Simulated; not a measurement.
Isolated molecules relaxed with PBE0-D4/def2-TZVP; ΔE leaves out vibrations. CCSD(T)/CBS is the MP2 limit (def2-TZVPP, def2-QZVPP) plus CCSD(T) − MP2 in def2-TZVPP, frozen cores. DFT in def2-TZVPP. B3LYP here is the variant with VWN-RPA as its local correlation; programs differ in this. Scalar relativity is left out up to krypton. One conformer a species, not always the lowest.

Consider the ligand exchange at the Si–N bond: `CC(O)N[SiH3]` + `[OH][Zn][O][SiH3]` → `[SiH3][O][Zn][O][SiH3]` + `CC(N)O`.

Is it downhill or uphill in electronic energy at CCSD(T)/CBS, and by how much? (Best estimate.)

The calculation gave: Downhill: ΔE = -62.1 kJ/mol.

What do these levels give: r2SCAN-D4, B3LYP-D4, B2PLYP, PBE, r2SCAN, PBE0, MP2/def2-TZVPP, SCS-MP2/def2-TZVPP, CCSD(T)/def2-TZVPP, HF/def2-QZVPP, SCS-MP2/def2-QZVPP, CCSD/CBS(def2)? (An estimate is asked.)

Computed: r2SCAN-D4 -59.3, B3LYP-D4 -59.3, B2PLYP -64.0, PBE -52.4, r2SCAN -60.1, PBE0 -58.4, MP2/def2-TZVPP -61.6, SCS-MP2/def2-TZVPP -65.6, CCSD(T)/def2-TZVPP -63.3, HF/def2-QZVPP -82.6, SCS-MP2/def2-QZVPP -65.1, CCSD/CBS(def2) -64.7 kJ/mol.

Largest T1 diagnostic among the species: 0.016.

In def2-TZVPP, CCSD(T) changes the Hartree–Fock value by +18.4 kJ/mol (the triples alone add +2.7 kJ/mol) and MP2 changes it by +20.1 kJ/mol. The D4 term adds +4.2 kJ/mol with B3LYP and +2.4 kJ/mol with PBE0; it sums over pairs of atoms, weighted by their polarisabilities, and B3LYP, whose exchange is more repulsive, gets the larger term. From PBE to PBE0 (25 % exact exchange), in def2-TZVPP and without D4, ΔE moves by −6.0 kJ/mol.

Wall-clock times of runs on species here (8 to 14 atoms): PBE0-D4/def2-TZVPP single point (4 runs), 2 to 4.8 s each on 2 to 4 threads, plus one NVIDIA H100 GPU for one of the runs; CCSD(T)/def2-TZVPP single point (2 runs), 2.2 to 4.7 min each on 2 to 4 threads. They ran on various AMD EPYC and Arm Neoverse processors. The hosts and some GPUs were shared, and the program was a development build.
